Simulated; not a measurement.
Reactions of CH9AsSi2, SMILES `C[SiH]([SiH3])[AsH2]`.

Gas-phase electronic energies from the program, PBE0-D4/def2-TZVP geometries. CCSD(T)/CBS is the MP2 limit (def2-TZVPP, def2-QZVPP) plus CCSD(T) − MP2 in def2-TZVPP, frozen cores. This one scheme is used for every species. DFT in def2-TZVPP. B3LYP here is the variant with VWN-RPA as its local correlation; programs differ in this. For As, Ge, Se outer-core shells are correlated without core-valence functions, which leaves a few kJ/mol of doubt a bond. Scalar relativity is left out up to krypton. Each species was taken in one conformer, which may not be the lowest.

```json
{"reaction": "`C[SiH]([SiH3])[AsH2]` + `C=S` → `C[SiH]([SiH3])C=S` + `[AsH3]`", "r2SCAN-D4 (kJ/mol)": "26", "CCSD/CBS(def2) (kJ/mol)": "31", "B3LYP-D4 (kJ/mol)": "26"}
{"reaction": "`C[SiH]([SiH3])[AsH2]` + `C=CNC` → `C=CN(C)[SiH3]` + `C[SiH2][AsH2]`", "r2SCAN-D4 (kJ/mol)": "-40", "CCSD/CBS(def2) (kJ/mol)": "-51", "B3LYP-D4 (kJ/mol)": "-45"}
{"reaction": "`C[SiH]([SiH3])[AsH2]` + `NC(N)(F)F` → `NC(F)(F)N[SiH3]` + `C[SiH2][AsH2]`", "r2SCAN-D4 (kJ/mol)": "-32", "CCSD/CBS(def2) (kJ/mol)": "-41", "B3LYP-D4 (kJ/mol)": "-37"}
{"reaction": "`C[SiH]([SiH3])[AsH2]` + `CC(F)S` → `CC(F)S[SiH3]` + `C[SiH2][AsH2]`", "r2SCAN-D4 (kJ/mol)": "-42", "CCSD/CBS(def2) (kJ/mol)": "-45", "B3LYP-D4 (kJ/mol)": "-42"}
{"reaction": "`C[SiH]([SiH3])[AsH2]` + `O[Si](O)(Cl)Cl` → `O[Si](Cl)(Cl)O[SiH3]` + `C[SiH2][AsH2]`", "r2SCAN-D4 (kJ/mol)": "-92", "CCSD/CBS(def2) (kJ/mol)": "-104", "B3LYP-D4 (kJ/mol)": "-100"}
{"reaction": "`C[SiH]([SiH3])[AsH2]` + H₂Se → `C[SiH]([SiH3])[SeH]` + `[AsH3]`", "r2SCAN-D4 (kJ/mol)": "-30", "CCSD/CBS(def2) (kJ/mol)": "-32", "B3LYP-D4 (kJ/mol)": "-30"}
{"reaction": "`C[SiH]([SiH3])[AsH2]` + `[OH][AlH][SiH3]` → `[SiH3][O][AlH][SiH3]` + `C[SiH2][AsH2]`", "r2SCAN-D4 (kJ/mol)": "-95", "CCSD/CBS(def2) (kJ/mol)": "-106", "B3LYP-D4 (kJ/mol)": "-101"}
{"reaction": "`C[SiH]([SiH3])[AsH2]` + `[OH][GeH]([OH])[OH]` → `[OH][GeH]([OH])[O][SiH3]` + `C[SiH2][AsH2]`", "r2SCAN-D4 (kJ/mol)": "-87", "CCSD/CBS(def2) (kJ/mol)": "-98", "B3LYP-D4 (kJ/mol)": "-93"}
```

Question: Give the CCSD(T)/CBS values in the same order. (Best estimate.)

Answer: The calculation gave: 31, -50, -38, -44, -99, -31, -101, -94 kJ/mol.

Largest T1 diagnostic: 0.016, for `C=S`.

Wall-clock times of runs on species here (3 to 14 atoms): PBE0-D4/def2-TZVPP single point (19 runs), 0.35 to 9.6 s each on 2 to 4 threads, plus one NVIDIA H100 GPU for one of the runs; B3LYP-D4/def2-TZVPP single point (19 runs), 0.45 to 14 s each on 2 to 4 threads, plus one NVIDIA H100 GPU for one of the runs; PBE0-D4/def2-TZVP relaxation (19 runs), 1.4 to 92 s each on 2 to 4 threads, plus one NVIDIA H100 GPU for 2 of the runs; CCSD(T)/def2-TZVPP single point (19 runs), 0.95 s to 7.5 min each on 2 to 4 threads, plus one NVIDIA H100 GPU for 2 of the runs. They ran on various AMD EPYC, Arm Neoverse and Intel Xeon processors (where recorded). Some hosts and some GPUs were shared, and the program was a development build.
